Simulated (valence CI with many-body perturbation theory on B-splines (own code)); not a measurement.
## Es LXIX: electric-dipole lines

Calculated by valence CI with perturbative core correlation (CI+MBPT): three valence electrons over a frozen Dirac-Fock core [Ar] 3d10, a basis of 11 s, 11 p, 9 d, 7 f, 5 g, 2 h, 1 i functions for each j, with the one-electron correlation potential Σ1 (screened to all orders), the two-electron term Σ2, the three-electron term Σ3, Breit, model QED; selected single and double excitations, second order for the rest (own B-spline code, finite nucleus).

No measured spectrum was set against this ion. As an estimate, large intervals hold to a few tenths of a per cent, small ones and those within an open d or f shell to about a per cent.

Lines 1 to 50 of 282 in falling wavelength, among levels below 1667.9 eV, chosen from the strongest by gf and those to the six lowest levels. Wavelengths and rates use the calculated energies. Electric multipoles are in the length gauge, E1 and E2 with the static RPA response of the core. Weak lines are less certain than strong ones. Lines between different terms over intervals too small for the method are left out, as are lines whose strength nearly cancels. The highest levels of a list are the least certain.

Levels are named by their leading jj configuration (3d3/2^4 stands for four electrons in 3d with j = 3/2), which in mixed levels can hold well under half, so a name can repeat and another be missing. Letters in brackets count levels of one name in rising energy.

| λ vac (Å) | Upper | Lower | A (s⁻¹) | S (a.u.) with core polarisation | S without |
| --- | --- | --- | --- | --- | --- |
| 86.14 | (4p1/2 4p3/2 4d3/2) J=7/2 | (4s 4p3/2 4d3/2) J=5/2 [b] | 1.80e+10 | 4.53e-02 | 4.77e-02 |
| 83.93 | (4s 4p1/2 4d3/2) J=5/2 | (4s^2 4d3/2) J=3/2 | 3.11e+10 | 5.45e-02 | 5.73e-02 |
| 83.88 | (4s 4p1/2 4p3/2) J=3/2 [a] | (4s^2 4p3/2) J=3/2 | 6.44e+09 | 7.50e-03 | 7.90e-03 |
| 81.12 | (4p1/2 4p3/2 4d5/2) J=9/2 | (4s 4p3/2 4d5/2) J=7/2 [b] | 1.65e+10 | 4.35e-02 | 4.58e-02 |
| 79.23 | (4p1/2 4p3/2 4d5/2) J=7/2 [b] | (4s 4p3/2 4d5/2) J=5/2 [b] | 3.21e+10 | 6.30e-02 | 6.63e-02 |
| 78.77 | (4p1/2 4p3/2^2) J=5/2 | (4s 4p3/2^2) J=3/2 | 2.75e+10 | 3.98e-02 | 4.19e-02 |
| 78.46 | (4p1/2^2 4d3/2) J=3/2 | (4s 4p1/2 4d3/2) J=3/2 [b] | 3.02e+10 | 2.88e-02 | 3.03e-02 |
| 77.91 | (4s 4p1/2 4f5/2) J=7/2 | (4s^2 4f5/2) J=5/2 | 4.77e+10 | 8.91e-02 | 9.36e-02 |
| 77.44 | (4s 4p1/2 4d5/2) J=7/2 | (4s^2 4d5/2) J=5/2 | 4.41e+10 | 8.08e-02 | 8.50e-02 |
| 76.87 | (4s 4p1/2 4p3/2) J=5/2 | (4s^2 4p3/2) J=3/2 | 3.82e+10 | 5.14e-02 | 5.41e-02 |
| 76.65 | (4s 4p1/2 4f7/2) J=9/2 | (4s^2 4f7/2) J=7/2 | 5.82e+10 | 1.29e-01 | 1.36e-01 |
| 76.56 | (4p1/2^2 4d3/2) J=3/2 | (4s 4p1/2 4d3/2) J=1/2 | 2.79e+10 | 2.47e-02 | 2.60e-02 |
| 75.38 | (4p1/2 4p3/2 4d3/2) J=5/2 [b] | (4s 4p3/2 4d3/2) J=5/2 [b] | 1.95e+10 | 2.48e-02 | 2.61e-02 |
| 75.24 | (4p1/2 4p3/2 4d3/2) J=5/2 [a] | (4s 4p3/2 4d3/2) J=5/2 [a] | 2.99e+10 | 3.76e-02 | 3.96e-02 |
| 75.21 | (4p1/2 4p3/2 4d5/2) J=9/2 | (4s 4p3/2 4d5/2) J=7/2 [a] | 1.80e+10 | 3.77e-02 | 3.97e-02 |
| 74.95 | (4s 4p1/2 4f7/2) J=7/2 [b] | (4s^2 4f7/2) J=7/2 | 4.56e+10 | 7.59e-02 | 7.98e-02 |
| 74.83 | (4p1/2 4p3/2 4d3/2) J=5/2 [a] | (4s 4p3/2 4d3/2) J=3/2 [a] | 1.91e+10 | 2.38e-02 | 2.50e-02 |
| 74.66 | (4s 4p1/2 4f5/2) J=5/2 [b] | (4s^2 4f5/2) J=5/2 | 4.48e+10 | 5.53e-02 | 5.81e-02 |
| 74.34 | (4s 4p1/2 4f5/2) J=3/2 | (4s^2 4f5/2) J=5/2 | 5.44e+10 | 4.41e-02 | 4.64e-02 |
| 74.27 | (4p1/2 4p3/2 4d5/2) J=3/2 [b] | (4s 4p3/2 4d5/2) J=3/2 [b] | 3.52e+10 | 2.85e-02 | 3.00e-02 |
| 74.11 | (4p1/2 4p3/2 4d5/2) J=1/2 | (4s 4p3/2 4d5/2) J=3/2 [b] | 5.72e+10 | 2.30e-02 | 2.42e-02 |
| 74.06 | (4s 4p1/2 4d3/2) J=1/2 | (4s^2 4d3/2) J=3/2 | 5.58e+10 | 2.24e-02 | 2.35e-02 |
| 73.91 | (4s 4p1/2 4f7/2) J=5/2 | (4s^2 4f7/2) J=7/2 | 5.47e+10 | 6.54e-02 | 6.88e-02 |
| 73.48 | (4p1/2^2 4p3/2) J=3/2 | (4s 4p1/2 4p3/2) J=3/2 [b] | 4.13e+10 | 3.23e-02 | 3.40e-02 |
| 73.38 | (4s 4p1/2 4d5/2) J=5/2 [b] | (4s^2 4d5/2) J=5/2 | 4.36e+10 | 5.10e-02 | 5.36e-02 |
| 73.25 | (4p1/2 4p3/2 4d3/2) J=3/2 [a] | (4s 4p3/2 4d3/2) J=3/2 [a] | 3.37e+10 | 2.61e-02 | 2.75e-02 |
| 73.22 | (4p1/2 4p3/2 4d3/2) J=7/2 | (4s 4p3/2 4d3/2) J=7/2 | 3.72e+10 | 5.76e-02 | 6.06e-02 |
| 73.01 | (4s 4p1/2^2) J=1/2 | (4s^2 4p1/2) J=1/2 | 8.93e+10 | 3.43e-02 | 3.61e-02 |
| 72.93 | (4p1/2 4p3/2 4d5/2) J=5/2 [a] | (4s 4p3/2 4d5/2) J=3/2 [a] | 4.08e+10 | 4.68e-02 | 4.93e-02 |
| 72.60 | (4p1/2^2 4d5/2) J=5/2 | (4s 4p1/2 4d5/2) J=3/2 | 4.60e+10 | 5.21e-02 | 5.48e-02 |
| 72.37 | (4s 4p1/2 4d5/2) J=3/2 | (4s^2 4d5/2) J=5/2 | 5.74e+10 | 4.30e-02 | 4.52e-02 |
| 72.36 | (4s 4p1/2 4d3/2) J=3/2 [b] | (4s^2 4d3/2) J=3/2 | 3.87e+10 | 2.90e-02 | 3.05e-02 |
| 71.74 | (4p1/2 4p3/2 4d5/2) J=3/2 [b] | (4s 4p3/2 4d5/2) J=1/2 | 4.37e+10 | 3.18e-02 | 3.35e-02 |
| 71.61 | (4p1/2^2 4d5/2) J=5/2 | (4s 4p1/2 4d5/2) J=5/2 [b] | 5.66e+10 | 6.16e-02 | 6.48e-02 |
| 71.51 | (4p1/2 4p3/2 4d5/2) J=5/2 [b] | (4s 4p3/2 4d5/2) J=7/2 [b] | 3.16e+10 | 3.42e-02 | 3.60e-02 |
| 71.38 | (4p1/2^2 4f5/2) J=5/2 | (4s 4p1/2 4f5/2) J=3/2 | 5.77e+10 | 6.22e-02 | 6.53e-02 |
| 71.37 | (4p1/2 4p3/2 4d5/2) J=7/2 [b] | (4s 4p3/2 4d5/2) J=7/2 [b] | 1.52e+10 | 2.18e-02 | 2.30e-02 |
| 71.13 | (4p1/2 4p3/2^2) J=1/2 | (4s 4p3/2^2) J=1/2 | 8.93e+10 | 3.17e-02 | 3.34e-02 |
| 71.08 | (4p1/2^2 4f5/2) J=5/2 | (4s 4p1/2 4f5/2) J=5/2 [b] | 6.93e+10 | 7.37e-02 | 7.75e-02 |
| 70.87 | (4p1/2^2 4f7/2) J=7/2 | (4s 4p1/2 4f7/2) J=5/2 | 7.27e+10 | 1.02e-01 | 1.07e-01 |
| 69.94 | (4p1/2^2 4f7/2) J=7/2 | (4s 4p1/2 4f7/2) J=7/2 [b] | 7.12e+10 | 9.62e-02 | 1.01e-01 |
| 69.88 | (4p1/2 4p3/2 4d5/2) J=3/2 [a] | (4s 4p3/2 4d5/2) J=5/2 [a] | 8.14e+10 | 5.48e-02 | 5.77e-02 |
| 69.43 | (4s 4p1/2 4p3/2) J=3/2 [b] | (4s^2 4p3/2) J=3/2 | 5.89e+10 | 3.89e-02 | 4.09e-02 |
| 69.02 | (4p1/2 4p3/2 4d5/2) J=5/2 [a] | (4s 4p3/2 4d5/2) J=5/2 [a] | 4.76e+10 | 4.64e-02 | 4.88e-02 |
| 68.52 | (4p1/2^2 4f7/2) J=7/2 | (4s 4p1/2 4f7/2) J=9/2 | 1.02e+11 | 1.30e-01 | 1.36e-01 |
| 68.39 | (4s 4p1/2 4p3/2) J=1/2 | (4s^2 4p3/2) J=3/2 | 6.69e+10 | 2.11e-02 | 2.22e-02 |
| 68.37 | (4p1/2^2 4f5/2) J=5/2 | (4s 4p1/2 4f5/2) J=7/2 | 1.20e+11 | 1.14e-01 | 1.19e-01 |
| 68.26 | (4p1/2^2 4d3/2) J=3/2 | (4s 4p1/2 4d3/2) J=5/2 | 1.29e+11 | 8.13e-02 | 8.55e-02 |
| 68.12 | (4p1/2^2 4d5/2) J=5/2 | (4s 4p1/2 4d5/2) J=7/2 | 1.17e+11 | 1.10e-01 | 1.15e-01 |
| 67.13 | (4p1/2 4p3/2 4d5/2) J=7/2 [a] | (4s 4p3/2 4d5/2) J=9/2 | 9.53e+10 | 1.14e-01 | 1.20e-01 |

Cost: the calculation behind this took 2.1 min of wall time on one thread of Arm Neoverse V1. The host was shared with other jobs.
